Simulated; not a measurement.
Reaction (substitution at a C–C bond): `CC(C)O[SiH3]` + `CCCN` → `CCCNC` + `CCO[SiH3]`

Isolated molecules relaxed with PBE0-D4/def2-TZVP; ΔE leaves out vibrations. CCSD(T)/CBS is the MP2 limit (def2-TZVPP, def2-QZVPP) plus CCSD(T) − MP2 in def2-TZVPP, frozen cores. DFT in def2-TZVPP. B3LYP here is the variant with VWN-RPA as its local correlation; programs differ in this. One conformer a species, not always the lowest.

```tsv
level	ΔE (kJ/mol)
r2SCAN-D4	43.0
ωB97X-V	40.1
B3LYP	36.7
CCSD/def2-TZVPP	41.7
```

Problem. What does CCSD(T)/CBS give? (An estimate is asked.)

Solution. The calculation gave: +44.1 kJ/mol. The listed levels differ from it by -1.1, -4.0, -7.4, -2.4 kJ/mol.

Largest T1 diagnostic among the species: 0.010.

In def2-TZVPP, CCSD(T) changes the Hartree–Fock value by +6.2 kJ/mol (the triples alone add +0.9 kJ/mol) and MP2 changes it by +7.5 kJ/mol.

CCSD(T)/CBS has its own doubt, a few kJ/mol and more with outer-core shells, so smaller differences from it don't rank the levels.

Wall-clock times of runs on species here (12 to 16 atoms): PBE0-D4/def2-TZVPP single point (4 runs), 2.2 to 3.9 s each; CCSD(T)/def2-TZVPP single point (4 runs), 1.8 to 17 min each. They ran on 4 threads of various Arm Neoverse and Intel Xeon processors. The hosts were shared with other jobs. The program was a development build.
